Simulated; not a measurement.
input.yaml

```yaml
crystal:
  periodic: [false, false, false]
  atoms:
    - { symbol: Ta, position_ang: [0.0, 0.0, 0.0] }
    - { symbol: Cl, position_ang: [2.72, 0.0, 0.0] }
    - { symbol: O, position_ang: [0.0, 0.0, 2.02] }
    - { symbol: H, position_ang: [-0.2547, -0.9174, 2.3571] }
    - { symbol: Cl, position_ang: [0.0, 0.0, -2.47] }
    - { symbol: F, position_ang: [-0.965, 1.6714, 0.0] }
    - { symbol: O, position_ang: [-1.01, -1.7493, 0.0] }
    - { symbol: H, position_ang: [-1.6563, -1.7655, 0.776] }
    - { symbol: F, position_ang: [4.52, 0.0, 0.0] }
magnetization:
  spin_polarized: true
  initial_magnetization: 1
basis:
  gaussian: { orbitals: def2-SVP }
hamiltonian:
  xc: pbe
relax:
  f_tol: 0.15
  max_steps: 25
  restrain:
    - { distance: [1, 8], at: 2.7, k: 30.0 }
    - { distance: [0, 1], at: 2.47, k: 30.0 }
```

Run as:

```bash
$ dft run input.yaml --threads 4 --pin off --max-ram 5120MiB --backend cpu --events-out ev --progress --plain --runs-dir out
```

Hardware: 4 threads of Arm Neoverse V2, on a shared host.

Q: Roughly how long does this run take, and how much memory?

A: 120 s, with a peak of 0.37 GiB, for 25 ionic steps.
